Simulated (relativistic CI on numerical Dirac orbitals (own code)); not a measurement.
## Energy levels of Mt37+

Calculated at this level of theory: Dirac-Coulomb-Breit CI, separate exchange-only KLI orbitals for each configuration, a model potential for QED, unscaled Slater integrals (own radial code, finite nucleus).

Configuration list (outside the closed core [Kr] 4d10 4f14): 5s2 5p6 5d4, 5s2 5p6 5d3 5f, 5s2 5p5 5d5, 5s2 5p6 5d3 5g, 5s2 5p6 5d3 6s, 5s2 5p5 5d4 5f, 5s 5p6 5d5, 5s2 5p6 5d2 5f 6s, 5s2 5p6 5d3 6p, 5s2 5p5 5d4 5g, 5s 5p6 5d4 5f, 5s2 5p6 5d2 5f 5g, 5s2 5p6 5d2 6s 6p, 5s2 5p6 5d3 6d, 5s2 5p6 5d3 7s, 5s2 5p6 5d2 6s2, 5s2 5p6 5d 5f 6s2, 5s2 5p6 5d 5g 6s2, 5s2 5p5 5d2 5f 6s2, 5p6 5d6, 5p5 5d7, 5p5 5d6 5f. Double excitations out of closed p, d and f shells are left out; levels of such configurations are missing from the list, as are those of other unlisted configurations, and high levels can miss mixing partners. These lack a partner that the ground configuration has and come out too high: 5s2 5p5 5d4 5g.

The lowest level is 5s2 5p6 5d4 3P_0, with 61 % of that term; Hund's rules for 5s2 5p6 5d4 give 5D with J = 0, of which the calculation keeps J, while another term leads.

```
No.  Configuration  Term  J  E (cm⁻¹)   %  Landé g  Lifetime (s)
  1    5s2 5p6 5d4    3P  0         0  61                       
  2    5s2 5p6 5d4    5D  1    243767  55    1.497      2.91e-06
  3    5s2 5p6 5d4    3F  4    276979  27    1.058              
  4    5s2 5p6 5d4    5D  2    285625  27    1.185      4.58e-04
  5    5s2 5p6 5d4    3F  3    292873  31    1.102      3.10e-02
  6    5s2 5p6 5d4    5D  2    511342  58    1.332      1.73e-06
  7    5s2 5p6 5d4    5D  0    513045  67               1.28e-06
  8    5s2 5p6 5d4    3H  4    520864  40    1.140      2.88e-06
  9    5s2 5p6 5d4    5D  3    524257  48    1.194      2.90e-06
 10    5s2 5p6 5d4    3H  5    535076  66    1.086      5.91e-06
 11    5s2 5p6 5d4    1I  6    544237  55    1.070      3.61e-03
 12    5s2 5p6 5d4    3D  1    549073  45    1.043      3.12e-06
 13    5s2 5p6 5d4    3F  3    555728  45    1.053      4.53e-06
 14    5s2 5p6 5d4    3G  4    559917  51    1.035      1.43e-05
 15    5s2 5p6 5d4    3F  2    563992  34    1.070      9.43e-06
 16    5s2 5p6 5d4    3F  2    600573  52    0.982      2.55e-06
 17    5s2 5p6 5d4    3F  4    609769  64    1.179      9.31e-06
 18    5s2 5p6 5d4    1D  2    645811  50    1.078      3.80e-05
 19    5s2 5p6 5d4    1S  0    694083  53               8.25e-06
 20    5s2 5p6 5d4    5D  4    790877  42    1.183      1.42e-06
 21    5s2 5p6 5d4    3F  3    793957  39    1.233      1.27e-06
 22    5s2 5p6 5d4    3D  1    808671  45    1.044      1.04e-06
 23    5s2 5p6 5d4    3G  5    811590  66    1.140      2.53e-06
 24    5s2 5p6 5d4    3H  6    813472  55    1.089      3.05e-06
 25    5s2 5p6 5d4    3F  2    834084  45    1.055      1.64e-06
 26    5s2 5p6 5d4    3D  3    838854  35    1.083      2.17e-06
 27    5s2 5p6 5d4    1S  0    857365  67               2.75e-06
 28    5s2 5p6 5d4    3P  1    877508  87    1.402      1.78e-06
 29    5s2 5p6 5d4    3F  3    878393  63    1.062      2.46e-06
 30    5s2 5p6 5d4    1G  4    881508  62    1.054      2.32e-06
```

Energies count from the lowest computed level; lifetimes are radiative, by E1, M1, E2, M2, E3 decay to levels of this space only; some are left blank where a channel outside the calculation adds to the decay or the decay crosses a small, uncertain gap.

The mean weight of the leading LS term, summed over parents, in these 30 levels is 51 %, and that of the leading jj configuration (from the same eigenvectors) 98 %, so jj coupling describes them better and the LS labels are nominal.

At this charge energies of transitions that change n are usually good to better than 1 %, and those within a shell (Δn = 0) to a few per cent. Terms inside the open d or f shell come out 10 to 20 % too wide with unscaled integrals.

LS names give the leading component of a level, which can be under half, so a name can repeat, a term be missing and a line seem to break the LS rules.

Timing: the calculation behind this took 22 s on one thread of AMD EPYC 7R43 (Zen 3). The host was shared, so the time is rough.
